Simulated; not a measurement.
Harmonic frequencies (cm⁻¹) at PBE0-D4/def2-TZVP from the program: 26, 55, 67, 150, 391, 491, 719, 732, 954, 956, 979, 1013, 2201, 2226, 2227.

Each molecule was computed in one conformer, which needn't be the lowest.

**Question.** Which molecule is it?
A. `[CH2]C(F)(F)F`•
B. `C[S][SnH2]`•
C. `C=[CH][GeH][F]`•
D. `[SiH3][O][Ga][Cl]`•

**Answer.** D.

Wall times of runs on species here: PBE0-D4/def2-TZVP vibrational analysis (4 runs), 74 s to 2.1 min each. They ran on 4 threads of Arm Neoverse V2 or Intel Xeon Platinum 8375C (where recorded). Some shared hosts; development build.
